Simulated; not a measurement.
Reactions of `S[SiH](Cl)Cl`.

Computed with an electronic-structure code on PBE0-D4/def2-TZVP structures; ΔE is electronic, products minus reactants. CCSD(T)/CBS is the MP2 limit (def2-TZVPP, def2-QZVPP) plus CCSD(T) − MP2 in def2-TZVPP, frozen cores. This one scheme is used for every species, atoms too. Functionals use def2-TZVPP. No spin–orbit coupling; open shells (•) take unrestricted orbitals. Spin–orbit coupling would lower the free atoms: a little for Cl, S, Si. For Ge outer-core shells are correlated without core-valence functions, so the limit isn't a true one: a few kJ/mol of doubt a bond, and 10 to 20 or more in all where bonds break to atoms. Scalar relativity is left out up to krypton. One conformer a species, not always the lowest.

| reaction | CCSD(T)/CBS(def2) (kJ/mol) |
| --- | --- |
| `S[SiH](Cl)Cl` + `[NH2][GeH2][Cl]` → `[Cl][GeH2][NH][SiH](Cl)Cl` + H₂S | -16 |
| `S[SiH](Cl)Cl` + CH₃OH → `OC[SiH](S)Cl` + HCl | 102 |
| `S[SiH](Cl)Cl` → Cl• + `S[SiH]Cl`• | 472 |
| `S[SiH](Cl)Cl` → HCl + `S[Si]Cl` | ? |
| `S[SiH](Cl)Cl` + `F[C](F)F`• → `S[Si](Cl)Cl`• + trifluoromethane | -78 |
| `S[SiH](Cl)Cl` + H₂ → dichlorosilane + H₂S | ? |
| `S[SiH](Cl)Cl` → 2 Cl• + 2 H• + S• + Si• | 1844 |
| `S[SiH](Cl)Cl` → `[SH]`• + `Cl[SiH]Cl`• | ? |
| `S[SiH](Cl)Cl` → H• + `S[Si](Cl)Cl`• | 401 |
| `S[SiH](Cl)Cl` + `N[SiH](F)F` → `F[SiH](F)N[SiH](Cl)Cl` + H₂S | -12 |

**Question.** Fill in the missing values. (Estimate.)

**Answer.** The program gave: `S[SiH](Cl)Cl` → HCl + `S[Si]Cl`: +229.0 kJ/mol; `S[SiH](Cl)Cl` + H₂ → dichlorosilane + H₂S: +41.3 kJ/mol; `S[SiH](Cl)Cl` → `[SH]`• + `Cl[SiH]Cl`•: +392.4 kJ/mol.

Largest T1 diagnostic: 0.014, for `F[C](F)F`•.

Wall times of runs on species here (2 to 10 atoms): PBE0-D4/def2-TZVPP single point (18 runs), 0.05 to 5.5 s each on 2 to 4 threads, plus one NVIDIA H100 GPU for 2 of the runs; PBE0-D4/def2-TZVP vibrational analysis (15 runs), 0.15 to 71 s each on 2 to 4 threads. They ran on various AMD EPYC and Arm Neoverse processors (where recorded). Some hosts and some GPUs were shared, so the times are rough. The program was a development build.
